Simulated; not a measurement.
A set of 12 reactions (carbene extrusion), with CCSD(T)/CBS values in kJ/mol:

```csv
reaction,ΔE
`CCCCC(C)=O` → `CCCC(C)=O` + `[CH2]` (triplet),440.2
`CCC(=O)C(C)C` → `CC(=O)C(C)C` + `[CH2]` (triplet),439.2
`CCC(=O)C(C)C` → `CCC(=O)CC` + `[CH2]` (triplet),436.8
`C[O][SnH2][O]C` → `[CH2]` (triplet) + `C[O][SnH2][OH]`,383.6
`CCCC(=O)CC` → `CCC(=O)CC` + `[CH2]` (triplet),430.5
`N[SiH2]C(F)F` → `F[C]F` + `N[SiH3]`,247.7
`CCCCC(C)=O` → `CCCCC=O` + `[CH2]` (triplet),468.5
`COC(C)(C)OC` → `COC(C)OC` + `[CH2]` (triplet),456.5
`[CH3][SnH2][GeH3]` → `[CH2]` (triplet) + `[GeH3][SnH3]`,465.5
`C[NH][Sn]([F])([F])[F]` → `[CH2]` (triplet) + `[NH2][Sn]([F])([F])[F]`,393.4
`CCCC(=O)CC` → `CCCC(C)=O` + `[CH2]` (triplet),435.7
`N[SiH2]C(F)F` → `[CH]F` + `N[SiH2]F`,162.9
```

Program: an electronic-structure code. Geometries: PBE0-D4/def2-TZVP. ΔE: electronic, gas phase. CCSD(T)/CBS is the MP2 limit (def2-TZVPP, def2-QZVPP) plus CCSD(T) − MP2 in def2-TZVPP, frozen cores. This one scheme is used for every species. Functionals use def2-TZVPP. B3LYP here is the variant with VWN-RPA as its local correlation; programs differ in this. Triplets are unrestricted, without spin–orbit coupling. def2 core potentials past Kr. For Ge, Sn outer-core shells are correlated without core-valence functions, which leaves a few kJ/mol of doubt a bond. Scalar relativity is left out up to krypton. Each species was taken in one conformer, which may not be the lowest.

(1) Give the mean, mean absolute and largest difference (level minus CCSD(T)/CBS, kJ/mol) for: PBE-D4, PBE0-D4, B3LYP-D4, ωB97X-V, ωB97M-V, r2SCAN, PBE0, B3LYP, HF/def2-TZVPP, CCSD(T)/def2-TZVPP, HF/def2-QZVPP, HF/CBS(def2), MP2/CBS(def2), CCSD/CBS(def2). (An estimate is asked.)

The largest T1 diagnostic in the set is 0.018, for `[CH]F` (customary mark 0.02).

CCSD(T)/CBS is a level of theory with its own doubt, and the functionals carry their triple-zeta basis error, so these figures describe this set and don't rank the functionals.

## Answers

(1) The calculation gave: 
```
             level    mean  mean absolute  largest
            PBE-D4     7.2            7.6     38.4
           PBE0-D4     0.9            8.4     38.5
          B3LYP-D4    -6.6            8.5    -14.2
           ωB97X-V     9.9            9.9     18.5
           ωB97M-V     1.3            3.0      7.9
            r2SCAN   -18.3           25.0    -31.0
              PBE0    -5.2           12.6     32.7
             B3LYP   -17.8           17.8    -31.6
     HF/def2-TZVPP  -132.1          132.1   -161.8
CCSD(T)/def2-TZVPP   -10.5           10.5    -15.2
     HF/def2-QZVPP  -132.3          132.3   -162.0
      HF/CBS(def2)  -132.4          132.4   -162.1
     MP2/CBS(def2)    13.8           13.8     19.6
    CCSD/CBS(def2)   -10.0           10.1    -13.3
```

Wall-clock times of runs on species here (3 to 19 atoms): PBE-D4/def2-TZVPP single point (21 runs), 0.5 to 15 s each on 2 to 4 threads, plus one NVIDIA H100 GPU for 9 of the runs; B97M-V/def2-TZVPP single point (17 runs), 1.1 to 10 s each on 2 to 4 threads, plus one NVIDIA H100 GPU for 6 of the runs; CCSD(T)/def2-QZVPP single point (4 runs), 5.5 to 49 s each on 2 to 4 threads, plus one NVIDIA H100 GPU for one of the runs; PBE0-D4/def2-TZVP vibrational analysis (13 runs), 1.9 s to 5.2 min each on 2 to 4 threads, plus one NVIDIA H100 GPU for 2 of the runs. They ran on various AMD EPYC, Arm Neoverse and Intel Xeon processors (where recorded). Some hosts and some GPUs were shared with other jobs. The program was a development build.
